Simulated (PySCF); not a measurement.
C₄H₁₂O₄Ta (SMILES C[O][Ta]([O]C)([O]C)[O]C), doublet, at a GFN2-xTB geometry (such geometries of metal compounds can be far from the true shape) (the multiplicity is a formal guess) (core potentials on Ta).

Here is a job for PySCF.
```python
from pyscf import gto, scf, dft

mol = gto.Mole()
mol.atom = '''
    Ta   -0.000000   -0.000000   -0.000000
    O    -0.678057    1.073333    1.342575
    C    -1.155592    1.095400    2.642563
    H    -0.561047    1.788537    3.251052
    H    -2.200685    1.429698    2.658071
    H    -1.093071    0.089084    3.079428
    O     0.594548   -1.087568   -1.370409
    C     1.001074   -1.121740   -2.694065
    H     1.002740   -0.104482   -3.109536
    H     2.012478   -1.541122   -2.767282
    H     0.321940   -1.749954   -3.284267
    O    -0.078953   -1.461891    1.127366
    C     0.157196   -2.822371    1.236101
    H     0.508965   -3.217460    0.272984
    H     0.917435   -3.016161    2.003367
    H    -0.764999   -3.343526    1.522690
    O     0.162462    1.476127   -1.099532
    C    -0.002678    2.848711   -1.184600
    H    -0.418634    3.232858   -0.242876
    H     0.961310    3.336417   -1.377171
    H    -0.686432    3.096112   -2.006460
'''
mol.basis = 'def2-sv(p)'
mol.ecp = {'Ta': 'def2-sv(p)'}
mol.charge = 0
mol.spin = 1
mol.verbose = 5
mol.build()

mf = dft.UKS(mol)
mf.xc = 'pbe0'
mf = mf.density_fit(auxbasis='def2-universal-jkfit')
mf.kernel()
```

Task: What does this run give for the dipole moment, number of basis functions, <S^2>, Mulliken (on the basis functions themselves) charges in atom order, nuclear repulsion energy?

Result: 
The dipole moment is 0.00 D and the number of basis functions is 161. The <S^2> is 0.754, the Mulliken (on the basis functions themselves) charges in atom order comes out as Ta1 1.41, O2 -0.63, C3 -0.10, H4 0.12, H5 0.12, H6 0.13, O7 -0.63, C8 -0.10, H9 0.13, H10 0.12, H11 0.12, O12 -0.63, C13 -0.10, H14 0.13, H15 0.12, H16 0.12, O17 -0.63, C18 -0.10, H19 0.13, H20 0.12, H21 0.12 and the nuclear repulsion energy is 567.7719 Eh.

These values belong to the state on which the SCF converged, which isn't shown to be the lowest.

Task: Roughly what does it cost on one core?

Result: very roughly 50 core-seconds.
